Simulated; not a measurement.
Task: The mean radii <r> (bohr) of the occupied orbitals of an atom or ion are listed with their occupations. All-electron calculation, scalar-relativistic Kohn-Sham, r2SCAN, spin-polarised, spherical densities, finite nucleus; meta-GGA in the generalised Kohn-Sham scheme; Fermi nuclear charge, rms radius of each element as measured or else 0.836 A^(1/3) + 0.57 fm. Program: a radial shooting solver on a logarithmic mesh with Libxc functionals.

| orbital | occ. | <r> |
|---|---|---|
| 1s up | 1 | 0.01554 |
| 1s down | 1 | 0.01553 |
| 2s up | 1 | 0.06474 |
| 2s down | 1 | 0.06473 |
| 2p up | 3 | 0.05892 |
| 2p down | 3 | 0.05893 |
| 3s up | 1 | 0.1576 |
| 3s down | 1 | 0.1577 |
| 3p up | 3 | 0.1569 |
| 3p down | 1 | 0.1570 |

Name the element and its charge. Open shells, if any, are filled with parallel spins first.

Result: Z = 84, polonium, charge +68: Po68+ in [Ne] 3s2 3p4. The 1s radius gives Z: for a bare nucleus <r> = (2 gamma + 1)/(2Z) with gamma = sqrt(1 - (Z/c)^2), 0.01536 bohr for Z = 84, and screening makes it slightly larger (0.01554 here). The occupations add up to 16, and the charge is Z minus that.

The run behind this took 0.12 s (wall time) on one thread (processor not recorded).
